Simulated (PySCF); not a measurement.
**Structure from 2D NMR**

Compound of formula C5H6O2. Correlations simulated from computed shifts and the bond graph:

HSQC (one-bond C–H):
```
  δH     δC
7.56  148.7
6.56  116.9
6.44  113.9
4.57   62.6
```

COSY cross peaks (H two or three bonds apart, from the bond graph; peaks can be absent where the dihedral angle is near 90°):
```
  δH    δH
7.56  6.56
6.56  6.44
```

HMBC (two and three bonds, from the bond graph):
```
  δH                         δC
7.56        163.6, 116.9, 113.9
6.56        163.6, 148.7, 113.9
6.44  163.6, 148.7, 116.9, 62.6
4.57               163.6, 113.9
```

Carbons without hydrogens: δ 163.6.

No relativistic terms, one averaged value for each set of equivalent atoms, one conformer, isolated molecule. Structure optimised with PBE0-D3(BJ)/def2-TZVP; B97-2/pcSseg-2 with gauge-including orbitals; PySCF 2.14.

Shifts are taken against calculated references (same method and geometry level): 1H and 13C against TMS.

Exchangeable hydrogens are left out of these lists.

Task: Assemble the structure.

Result: `InChI=1S/C5H6O2/c6-4-5-2-1-3-7-5/h1-3,6H,4H2`.

Atoms are numbered as in `[OH:1][CH2:2][c:3]1[cH:4][cH:5][cH:6][o:7]1`. Each H is labelled by its parent atom.

1. δC 163.6 is C3, a substituted aromatic carbon next to the ring oxygen.
2. δC 148.7 is C6, an aromatic CH next to the ring oxygen (δH 7.56).
3. δC 116.9 is C5, an aromatic CH (δH 6.56).
4. δC 113.9 is C4, an aromatic CH (δH 6.44).
5. δC 62.6 is C2, an sp3 CH2 bonded to O, on an aromatic ring (δH 4.57).
6. HMBC from δH 7.56 reaches the proton-free carbon C3.
7. HMBC from δH 6.56 reaches the proton-free carbon C3.
8. HMBC from δH 6.44 reaches the proton-free carbon C3.
9. HMBC from δH 4.57 reaches the proton-free carbon C3.
10. COSY links 7.56–6.56, 6.56–6.44.

The shifts were computed for this structure.

OH/NH shifts are gas-phase values; hydrogen bonding in solution moves them, usually downfield. Shifts are as computed. Against solution values, carbons near 30 ppm lie about +3 ppm off and those near 130 ppm about +7 ppm. Of 1211 compounds with measured shifts, 218 miss one by over three times the rms of a fit or turn the order of signals round; such compounds aren't used in these exercises.

Run time: the B97-2/pcSseg-2 NMR shielding run behind this (13 atoms in its input) needed 88 s of wall time on one thread of Arm Neoverse N1, with a peak memory of 1.3 GiB. The host was shared with other jobs.
